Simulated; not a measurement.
Reactions of `O[SiH2]S[SiH](O)O`.

Computed with an electronic-structure code on PBE0-D4/def2-TZVP structures; ΔE is electronic, products minus reactants. CBS: MP2 limit from def2 TZ/QZ plus the TZ coupled-cluster correction, frozen cores. This one scheme is used for every species. For Ge outer-core shells are correlated without core-valence functions, which leaves a few kJ/mol of doubt a bond. Scalar relativity is left out up to krypton. One conformer a species, not always the lowest.

```
                                                                           reaction  HF/CBS(def2) (kJ/mol)  CCSD(T)/CBS(def2) (kJ/mol)
            `O[SiH2]S[SiH](O)O` + `C=C[SiH2]N` → `C=C[SiH2]N[SiH2]O` + `O[SiH](O)S`                     -7                           6
        `O[SiH2]S[SiH](O)O` + `O[SiH](Cl)Cl` → `O[SiH2]O[SiH](Cl)Cl` + `O[SiH](O)S`                    -76                         -47
`O[SiH2]S[SiH](O)O` + `F[SiH2][SiH](F)F` → `O[SiH](O)[SiH](F)F` + `O[SiH2]S[SiH2]F`                      5                          12
        `O[SiH2]S[SiH](O)O` + `C=C[SiH](C)O` → `C[SiH](O)O` + `C=C[SiH](O)S[SiH2]O`                     -4                          -8
        `O[SiH2]S[SiH](O)O` + `Cl[CH2][GeH3]` → `O[SiH](O)CCl` + `O[SiH2][S][GeH3]`                     -3                          12
                `O[SiH2]S[SiH](O)O` + `O[SiH2]F` → `O[SiH](O)O[SiH2]F` + `O[SiH2]S`                    -93                         -58
           `O[SiH2]S[SiH](O)O` + `Cl[SiH2]Cl` → `O[SiH](O)[SiH](Cl)Cl` + `O[SiH2]S`                     89                          89
                           `O[SiH2]S[SiH](O)O` + CH₃SH → `CS[SiH2]O` + `O[SiH](O)S`                      7                          13
                              `O[SiH2]S[SiH](O)O` + H–F → `O[SiH2]F` + `O[SiH](O)S`                   -109                         -69
                  `O[SiH2]S[SiH](O)O` + `C[SiH3]` → `C[SiH2][SiH2]O` + `O[SiH](O)S`                     92                          95
```

Largest T1 diagnostic: 0.012, for `O[SiH](O)[SiH](F)F`.

Wall-clock times of runs on species here (2 to 15 atoms): PBE0-D4/def2-TZVP relaxation (25 runs), 0.76 s to 1.9 min each on 2 to 4 threads, plus one NVIDIA H100 GPU for 6 of the runs; PBE0-D4/def2-TZVP vibrational analysis (16 runs), 1.2 s to 5.3 min each on 2 to 4 threads. They ran on various AMD EPYC, Arm Neoverse and Intel Xeon processors (where recorded). Some hosts and some GPUs were shared, so the times are rough. The program was a development build.
